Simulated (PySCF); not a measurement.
**Question.** What does the PBE0-D3(BJ)/def2-SVP structure of `C=N[SiH2]OC` look like in three dimensions?

**Answer.** 
```
atom  x, y, z in Å
C1     2.327   -0.702   -0.837
N2     1.223   -0.824   -0.241
Si3    0.392    0.453    0.627
O4    -1.146    0.584    0.032
C5    -2.079   -0.464    0.022
H6     2.922    0.237   -0.882
H7     2.777   -1.560   -1.372
H8     1.024    1.793    0.438
H9     0.385    0.052    2.065
H10   -2.964   -0.142   -0.548
H11   -1.670   -1.373   -0.453
H12   -2.408   -0.727    1.044
```

Any rigid rotation of these coordinates is as good. Atoms count from 1 in this order. Si3 (oxygen-bound silicon) is tetrahedral (angles from 106.1° to 113.0°). N2 (C=N nitrogen) is bent (angle 125.4°).

Bonds between heavy atoms (Å): C1=N2 1.261, N2–Si3 1.753, Si3–O4 1.654, O4–C5 1.403.

Computed with PBE0-D3(BJ)/def2-SVP geometry optimisation, gas phase in PySCF.

Point group: C1 (no symmetry element, even within 0.4 Å). PBE0-D3(BJ)/def2-SVP frequencies: not computed here. One conformer, not necessarily the lowest (C1–N2–Si3–O4 126°, N2–Si3–O4–C5 58°).

The PBE0-D3(BJ)/def2-SVP geometry optimisation behind this (12 atoms in its input) took 34 s of wall time on one thread (processor not recorded).
